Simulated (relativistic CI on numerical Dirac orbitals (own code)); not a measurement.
## One change at a time: Hs⁸⁶⁺

Base calculation: Dirac-Coulomb-Breit CI, separate exchange-only KLI orbitals for each configuration, model QED, unscaled Slater integrals.

Configuration list (outside the closed core [Ne]): 3s2 3p6 3d4, 3s2 3p5 3d5, 3s2 3p4 3d6, 3s 3p6 3d5, 3p6 3d6, 3s 3p5 3d6, 3s2 3p6 3d3 4s, 3s2 3p6 3d3 4p, 3s2 3p4 3d5 4s, 3s2 3p6 3d3 4d, 3s2 3p5 3d4 4s, 3s2 3p6 3d3 4f, 3s2 3p4 3d5 4p, 3s2 3p6 3d2 4s2, 3s2 3p5 3d4 4p, 3s2 3p6 3d2 4s 4p, 3s2 3p6 3d2 4s 4d, 3s2 3p6 3d3 5s, 3s2 3p6 3d2 4p2, 3s2 3p5 3d3 4s2, 3s 3p6 3d4 4s, 3s2 3p6 3d3 5p, 3s2 3p6 3d2 4p 4d, 3s2 3p5 3d3 4s 4p, 3s2 3p6 3d3 5d, 3p6 3d5 4s, 3s2 3p6 3d3 5g. Levels of other configurations are missing.

The lowest level and the first level of each name with at least 55 % of one term (blank where a level has no safe partner in the second run):

| Level | Base (eV) | Shift (eV) |
| --- | --- | --- |
| 3s2 3p6 3d4 3P_0 | 0.00 | 0.00 |
| 3s2 3p6 3d4 5D_2 | 836.35 | -1.72 |
| 3s2 3p6 3d4 5D_0 | 838.69 | -1.72 |
| 3s2 3p6 3d4 3H_5 | 846.80 | -1.72 |
| 3s2 3p6 3d4 1I_6 | 849.14 | -1.72 |
| 3s2 3p6 3d4 3F_4 | 897.61 | -1.71 |
| 3s2 3p6 3d4 1S_0 | 954.86 | -1.70 |
| 3s2 3p6 3d4 3H_6 | 1275.86 | -2.58 |
| 3s2 3p6 3d4 3G_5 | 1277.30 | -2.58 |
| 3s2 3p6 3d4 3P_1 | 1324.26 | -2.56 |
| 3s2 3p5 3d5 3P°_0 | 1410.33 | +3.18 |

At this charge energies of transitions that change n are usually good to better than 1 %, and those within a shell (Δn = 0) to a few per cent.

Problem. One thing was changed in a second run, which moved the levels as shown. Which?
A. Breit term removed
B. valence Slater integrals scaled by 0.9
C. QED terms removed
D. configuration mixing switched off

Solution. C. QED terms removed. QED shifts follow the density of s (and p1/2) electrons at the nucleus, so configurations move by their count of such electrons; where none moves, the smaller shifts of p3/2 electrons and of j = l + 1/2 against j = l − 1/2 set the pattern.

LS names give the leading component of a level, which can be under half, so a name can repeat, a term be missing and a line seem to break the LS rules.

Time and hardware: of two timed runs behind this, the shorter needed 12 s of wall time and the longer 15 s, on one thread (processor not recorded).
